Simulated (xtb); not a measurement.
xtb input:

```bash
xtb mol.xyz --gfn 1 --sp --chrg 0 --uhf 0
```
mol.xyz:
```
10

C     -1.81218320    -0.07437759     0.06289324
C     -0.69933297    -1.06281464     0.05701123
C      0.60559246    -0.77883360     0.00442750
C      1.11177589     0.55096639    -0.05458415
N      1.53455686     1.62270152    -0.10263921
H     -1.44971488     0.95155968     0.01830297
H     -2.47816369    -0.24824584    -0.78690246
H     -2.41965627    -0.19279634     0.96448427
H     -0.97615882    -2.11104047     0.09944615
H      1.34668257    -1.56803100     0.00465665
```

Q: What final total energy does it print?

A: -14.27991 Eh (GFN1-xTB).
